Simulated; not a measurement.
All-electron atom: the berkelium ion Bk10+ in [Hg] 5f5 6p2.

Calculated with a radial shooting solver on a logarithmic mesh with Libxc functionals: non-relativistic Kohn-Sham, LDA (Slater exchange, Perdew-Wang correlation), spin-unpolarised, spherical densities, point nucleus; relativity is left out, which matters for an element this heavy.

Energy parts (hartree):
part                       energy
total                 -29067.2972
kinetic                29060.0101
electron-nucleus      -68472.4646
Hartree                10803.1140
exchange-correlation    -457.9568

Orbitals (lengths in bohr, moments of r in powers of bohr; <r^-3> diverges for s and p1/2; r(90%) holds 90 % of the orbital's charge):
| orbital | occ. | eigenvalue (hartree) | <r^-3> | r(90%) | <r^4> |
|---|---|---|---|---|---|
| 1s | 2 | -4124.351 | - | 0.0277 | 2.651e-07 |
| 2s | 2 | -727.9634 | - | 0.0996 | 0.00004111 |
| 2p | 6 | -705.9397 | 33180 | 0.0884 | 0.00002539 |
| 3s | 2 | -190.9657 | - | 0.235 | 0.001300 |
| 3p | 6 | -180.0310 | 7600 | 0.227 | 0.001121 |
| 3d | 10 | -159.5332 | 1392 | 0.203 | 0.0007068 |
| 4s | 2 | -53.70410 | - | 0.485 | 0.02418 |
| 4p | 6 | -48.55796 | 2015 | 0.488 | 0.02455 |
| 4d | 10 | -38.91803 | 341.7 | 0.491 | 0.02474 |
| 4f | 14 | -25.47862 | 90.78 | 0.485 | 0.02322 |
| 5s | 2 | -16.09651 | - | 0.967 | 0.3870 |
| 5p | 6 | -14.01304 | 518.9 | 1.01 | 0.4534 |
| 5d | 10 | -10.30783 | 76.03 | 1.11 | 0.6638 |
| 6s | 2 | -6.22971 | - | 1.90 | 5.847 |
| 5f | 5 | -5.84987 | 13.59 | 1.42 | 1.688 |
| 6p | 2 | -5.49783 | 127.1 | 2.03 | 7.533 |

The highest occupied level is 6p at -149.60 eV. Virial ratio -V/T = 2.00025. For comparison, the ionisation energy in NIST's Atomic Spectra Database is 171 eV (theoretical). In exact Kohn-Sham theory the highest level is minus the ionisation energy, but local and semilocal functionals leave it too shallow, through self-interaction and a potential that decays too fast; potentials with the right tail come closer.

Beside tabulated values, note that spin-unpolarised runs miss the spin-polarisation part of the exchange energy of open shells.

Timing: the run behind this took 0.14 s of wall time on one thread (processor not recorded).
